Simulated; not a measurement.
Species: Fr84+. Configuration: [He] 2s1.

All-electron calculation, Dirac Kohn-Sham, PBE, spin-unpolarised, spherical densities, point nucleus. Program: a radial shooting solver on a logarithmic mesh with Libxc functionals.

Energy parts (eV):
| part | energy |
|---|---|
| total | -259369.70 |
| kinetic | 337414.50 |
| electron-nucleus | -599705.82 |
| Hartree | 4975.37 |
| exchange-correlation | -2053.74 |

Orbitals (lengths in bohr, moments of r in powers of bohr; r(90%) holds 90 % of the orbital's charge):
orbital	occ.	eigenvalue (eV)	r(90%)	<1/r>	small-component weight
1s1/2	2	-113183.3	0.0271	112.0	1.13e-01
2s1/2	1	-28576.25	0.0925	29.29	2.84e-02

The highest occupied level is 2s1/2 at -28576 eV. Summed over all electrons, <r^2> = 0.004766 bohr^2, which gives a Langevin (diamagnetic) susceptibility term of -0.00378 x 10^-6 cm^3/mol.

Cost: the calculation behind this took 0.02 s on one thread (processor not recorded).
